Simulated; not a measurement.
Values are calculated unless marked as measured or tabulated.
Species: Mn+. Configuration: [Ar] 3d5 4s1 (the NIST ground configuration). Level of theory: Dirac Kohn-Sham, PBEsol, spin-unpolarised, spherical densities, finite nucleus; open shells fill j = l - 1/2 first; Fermi nuclear charge, rms radius 3.7057 fm (a radial shooting solver on a logarithmic mesh with Libxc functionals).

Unscreened Slater integrals over Kohn-Sham orbitals (hartree). Large and small components are both included.

integral            value
F0(4s1/2,4s1/2)   0.32241
F0(4s1/2,3d5/2)   0.40294
G2(4s1/2,3d5/2)  0.056630
F0(4s1/2,3d3/2)   0.40318
G2(4s1/2,3d3/2)  0.056137
F0(4s1/2,3p3/2)   0.41498
G1(4s1/2,3p3/2)  0.025336
F0(3d5/2,3d5/2)   0.78730
F2(3d5/2,3d5/2)   0.35574
F4(3d5/2,3d5/2)   0.21973
F0(3d5/2,3d3/2)   0.78908
F2(3d5/2,3d3/2)   0.35657
G2(3d5/2,3d3/2)   0.35635
G4(3d5/2,3d3/2)   0.22012
F0(3d5/2,3p3/2)   0.87707
F2(3d5/2,3p3/2)   0.40707
G1(3d5/2,3p3/2)   0.50538
G3(3d5/2,3p3/2)   0.30380
F0(3d3/2,3d3/2)   0.79087
F2(3d3/2,3d3/2)   0.35742
F0(3d3/2,3p3/2)   0.87930
F2(3d3/2,3p3/2)   0.40828
G1(3d3/2,3p3/2)   0.50675
G3(3d3/2,3p3/2)   0.30466
F0(3p3/2,3p3/2)   0.99574
F2(3p3/2,3p3/2)   0.49725

Run time: the calculation behind this took 0.12 s (wall time) on one thread (processor not recorded).
